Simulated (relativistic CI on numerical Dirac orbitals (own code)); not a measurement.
Calculated levels, Ts⁸⁵⁺

Calculated at this level of theory: Dirac-Coulomb-Breit CI, orbitals from a KLI potential per configuration, model QED, unscaled Slater integrals (own radial code, finite nucleus).

CI space (outside the closed core [Ar] 3d10): 4s2.4p2, 4s2.4p.4d, 4s.4p3, 4s2.4d2, 4s2.4p.4f, 4p4, 4s.4p2.4d, 4s2.4f2, 4s.4p2.4f, 4s2.4d.4f, 4p2.4d2, 4s.4p.4d2, 4p2.4f2, 4p3.4d, 4s.4p.4d.4f, 4p3.4f. Levels of other configurations are missing.

The lowest level is 4s2.4p2 3P_0, with 67 % of that term; Hund's rules for 4s2.4p2 give 3P with J = 0, in agreement.

| No. | Configuration | Term | J | E (eV) | % | Landé g | Lifetime (s) |
| --- | --- | --- | --- | --- | --- | --- | --- |
| 1 | 4s2.4p2 | 3P | 0 | 0.00 | 67 |  |  |
| 2 | 4s2.4p2 | 3P | 1 | 1241.67 | 100 | 1.486 | 1.07e-10 |
| 3 | 4s2.4p2 | 1D | 2 | 1248.62 | 66 | 1.149 | 2.82e-10 |
| 4 | 4s.4p3 | 3P° | 2 | 1463.38 | 49 | 1.489 | 1.01e-11 |
| 5 | 4s.4p3 | 1P° | 1 | 1489.58 | 30 | 1.122 | 3.02e-14 |
| 6 | 4s2.4p.4d | 3F° | 2 | 1555.76 | 75 | 0.747 | 1.23e-11 |
| 7 | 4s2.4p.4d | 3D° | 1 | 1594.60 | 48 | 0.836 | 9.93e-15 |
| 8 | 4s.4p2.4d | 3D | 1 | 1779.98 | 49 | 0.473 | 4.66e-12 |
| 9 | 4s2.4p.4d | 3P° | 2 | 1787.02 | 48 | 1.276 | 3.02e-13 |
| 10 | 4s.4p2.4d | 3D | 2 | 1788.37 | 30 | 1.094 | 4.20e-12 |
| 11 | 4s2.4p.4d | 3F° | 3 | 1789.78 | 46 | 1.095 | 3.55e-13 |
| 12 | 4s.4p2.4d | 3D | 3 | 2006.43 | 39 | 1.321 | 3.57e-13 |
| 13 | 4s.4p2.4d | 3D | 2 | 2021.94 | 26 | 1.040 | 3.29e-13 |
| 14 | 4s2.4p.4f | 3G | 3 | 2113.77 | 73 | 0.808 | 4.77e-13 |
| 15 | 4s2.4p.4f | 3F | 2 | 2127.86 | 45 | 0.875 | 4.83e-13 |
| 16 | 4s2.4p.4f | 3D | 3 | 2190.67 | 53 | 1.191 | 9.58e-13 |
| 17 | 4s2.4p.4f | 3G | 4 | 2191.73 | 42 | 1.069 | 1.20e-12 |
| 18 | 4s.4p2.4f | 3F° | 2 | 2339.31 | 47 | 0.647 | 4.00e-13 |
| 19 | 4s.4p2.4f | 3F° | 3 | 2343.13 | 30 | 1.042 | 4.62e-13 |
| 20 | 4s.4p2.4f | 3F° | 4 | 2412.37 | 41 | 1.239 | 1.11e-12 |
| 21 | 4s.4p2.4f | 3F° | 3 | 2420.53 | 26 | 1.013 | 9.70e-13 |
| 22 | 4s2.4p2 | 3P | 2 | 2497.75 | 66 | 1.315 | 1.19e-11 |
| 23 | 4s2.4p2 | 1S | 0 | 2514.98 | 67 |  | 1.95e-11 |
| 24 | 4s.4p3 | 3D° | 2 | 2693.18 | 50 | 1.542 | 7.69e-14 |
| 25 | 4s.4p3 | 3D° | 3 | 2712.04 | 99 | 1.312 | 9.03e-14 |
| 26 | 4s.4p3 | 3P° | 0 | 2720.95 | 95 |  | 3.96e-14 |
| 27 | 4s.4p3 | 3P° | 1 | 2738.55 | 34 | 1.301 | 2.20e-14 |
| 28 | 4s.4p3 | 1D° | 2 | 2738.90 | 72 | 1.085 | 1.71e-14 |
| 29 | 4s.4p3 | 3P° | 1 | 2742.60 | 31 | 1.320 | 1.43e-14 |
| 30 | 4s2.4p.4d | 3D° | 2 | 2830.08 | 49 | 1.046 | 1.11e-14 |

Energies count from the lowest computed level; ° marks odd parity; lifetimes are radiative, by E1, M1, E2, M2 decay to levels of this space only.

The mean weight of the leading LS term, summed over parents, in these 30 levels is 53 %, and that of the leading jj configuration (from the same eigenvectors) 98 %, so jj coupling describes them better and the LS labels are nominal.

At this charge energies of transitions that change n are usually good to better than 1 %, and those within a shell (Δn = 0) to a few per cent.

LS names give the leading component of a level, which can be under half, so a name can repeat, a term be missing and a line seem to break the LS rules.

The calculation behind this took 0.96 s (wall time) on one thread (processor not recorded).
